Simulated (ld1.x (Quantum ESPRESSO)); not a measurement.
# Tb (Z = 65): RRKJ pseudisation with revPBE, scalar-relativistic reference atom.

```json
{
  "Element": "Tb",
  "Generator": "ld1.x (Quantum ESPRESSO) 7.5",
  "Type": "norm-conserving RRKJ (Kleinman–Bylander form)",
  "Functional": "revPBE",
  "Relativity": "scalar-relativistic",
  "Frozen core": "[Kr] 4d10",
  "Valence charge": "19",
  "Reference configuration": "4f8 5s2 5p6 5d1 6s2 6p0",
  "Partial waves": "5s (bound): rc 1.35 bohr; 5p (bound): rc 1.85 bohr; 5d (bound): rc 3.35 bohr; 4f (bound): rc 0.80 bohr",
  "Local potential": "all-electron potential smoothed inside 3.15 bohr (lloc = -1)",
  "Core correction": "a·sin(br)/r model core inside 0.55 bohr"
}
```

Occupied shells without a wave of their own: 6s. They enter only through the test configuration that unscreens the potential, and ld1.x also counts them in the model core charge.

Question: Is a potential produced?

Answer: No. ld1.x (Quantum ESPRESSO) 7.5 stopped with "compute_chi: n is too large": the Bessel-function wave could not be built (negative determinant in compute_phi), and the routine for χ then failed on it.

The run behind this lasted 0.2 s of wall time on one thread (processor not recorded).
